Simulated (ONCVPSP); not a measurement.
# Pseudopotential generation for mercury: ONCV, PBE, scalar-relativistic.

```
Element                 : Hg (Z = 80)
Generator               : ONCVPSP 4.0.1
Type                    : optimised norm-conserving Vanderbilt (ONCV)
Functional              : PBE
Relativity              : scalar-relativistic
Frozen core             : [Xe] 4f14
Valence charge          : 12
Reference configuration : 5d10 6s1.5 6p0.5
Partial waves           : 6s: rc 2.30 bohr, ncon 4, nbas 8, qcut 2.3 1/bohr, 1 projector; 6p: rc 3.15 bohr, ncon 5, nbas 10, qcut 2.3 1/bohr, 2 projectors, debl 1 Ha; 5d: rc 1.80 bohr, ncon 4, nbas 9, qcut 9.5 1/bohr, 1 projector
Local potential         : polynomial inside 1.80 bohr (lpopt 4, dvloc0 4 Ha)
Core correction         : polynomial model core, fcfact 0.5
```

All-electron outer shells of the reference configuration (PBE, scalar-relativistic, ld1.x):

```csv
shell,level (eV),outermost node (bohr),outermost maximum (bohr)
4f,-97.08,–,0.37
5p,-67.73,0.51,0.93
5d,-11.02,0.55,1.17
6s,-7.67,1.08,2.18
6p,-1.62,1.27,3.22
```

Question: Estimate the cutoffs (Ha) at which the residual kinetic energy of the hardest occupied pseudo-wave falls to 1 and 0.1 mHa per electron.

Answer: 25 Ha and 32 Ha.

Question: Does the potential have ghost states?

Answer: No bound ghost flagged; no localised positive-energy state flagged.

Its largest configuration-test error is -7.0 meV (5d10 6s1 6p0). 1 of 4 tests not solved or not reliable.

Time and hardware: the ONCVPSP run behind this took 3.9 s on one thread (processor not recorded).
